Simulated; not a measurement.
Reactions of C₃H₇NO, SMILES `C=C(N)OC`.

Calculated with an electronic-structure code (gas phase, PBE0-D4/def2-TZVP geometries, no zero-point term in ΔE). CCSD(T)/CBS is the MP2 limit (def2-TZVPP, def2-QZVPP) plus CCSD(T) − MP2 in def2-TZVPP, frozen cores. This one scheme is used for every species. DFT in def2-TZVPP. Each species was taken in one conformer, which may not be the lowest.

| reaction | CCSD(T)/CBS(def2) (kJ/mol) |
| --- | --- |
| `C=C(N)OC` + H₂S → `C=C(N)S` + CH₃OH | ? |
| `C=C(N)OC` + `[SiH3]S` → `C=C(N)S[SiH3]` + CH₃OH | 3 |
| `C=C(N)OC` + `N=C[SiH3]` → `C/N=C\[SiH3]` + `C=C(N)O` | -22 |
| `C=C(N)OC` + `CPC` → `CP(C)C` + `C=C(N)O` | -68 |

**Question.** Fill in the missing values. (Estimate.)

**Answer.** Computed: `C=C(N)OC` + H₂S → `C=C(N)S` + CH₃OH: +11.2 kJ/mol.

Largest T1 diagnostic: 0.012, for `N=C[SiH3]`.

Wall-clock times of runs on species here: PBE0-D4/def2-TZVP vibrational analysis (11 runs), 2.9 s to 3.6 min each. They ran on 2 to 4 threads of various AMD EPYC and Arm Neoverse processors (where recorded). Some shared hosts; development build.
